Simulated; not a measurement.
`[SiH3]N[CH2][GeH3]` → `[GeH2]` + `CN[SiH3]` at 700 K and 1 bar (germylene formation by 1,1-elimination).

Isolated molecules relaxed with PBE0-D4/def2-TZVP; ΔE leaves out vibrations. CCSD(T)/CBS is the MP2 limit (def2-TZVPP, def2-QZVPP) plus CCSD(T) − MP2 in def2-TZVPP, frozen cores. For Ge outer-core shells are correlated without core-valence functions, which leaves a few kJ/mol of doubt a bond. Scalar relativity is left out up to krypton. One conformer a species, not always the lowest.

```csv
species,CCSD(T)/CBS energy (Eh),H − E (kJ/mol),S (J/(mol·K))
`[SiH3]N[CH2][GeH3]`,-2463.35379,333.3,508.4
`[GeH2]`,-2077.24753,54.8,253.9
`CN[SiH3]`,-386.04948,271.2,396.1
```

H − E and S are ideal-gas, rigid-rotor, harmonic terms from PBE0-D4/def2-TZVP, for one conformer and one mirror image of each species. 1 Eh = 2625.50 kJ/mol, R = 8.31446 J/(mol·K).

Q: By hand: ΔE, ΔH, ΔS and ΔG.

A: ΔE = (-2077.24753) + (-386.04948) − (-2463.35379) = 0.05678 Eh = 149.1 kJ/mol. Δ(H − E) = 54.8 + 271.2 − 333.3 = -7.3, so ΔH = 141.8 kJ/mol. ΔS = 253.9 + 396.1 − 508.4 = 141.6 J/(mol·K). ΔG = 141.8 − 700 × (141.6)/1000 = 42.7 kJ/mol.

Q: By hand: the equilibrium constant, and the temperature at which ΔG would vanish if ΔH and ΔS stayed fixed.

A: log₁₀ K = −ΔG/(RT ln 10) = -3.2. ΔG = 0 at ΔH/ΔS = 1001 K.

The number of gas molecules changes by +1, which sets the sign of ΔS. A doubt of 5 kJ/mol in ΔE shifts log₁₀ K by 0.4 here. Other conformers and mirror images would add mixing entropy, several J/(mol·K) or more a flexible species. Modes under 60 cm⁻¹, often nearly free rotors, make the harmonic entropy too high. These are equilibria of isolated gas molecules and say nothing of rates. Largest T1 diagnostic: 0.012 (customary marks: 0.02 for closed shells, 0.045 for open ones).

Wall times of runs on species here (3 to 13 atoms): PBE0-D4/def2-TZVPP single point (3 runs), 0.55 to 5.5 s each; PBE0-D4/def2-TZVP relaxation (3 runs), 2.7 to 52 s each; MP2/def2-QZVPP single point (2 runs), 35 to 38 s each; PBE0-D4/def2-TZVP vibrational analysis (3 runs), 3 s to 2.8 min each. They ran on 2 to 4 threads of Arm Neoverse V1 (where recorded). Some hosts were shared, and the program was a development build.
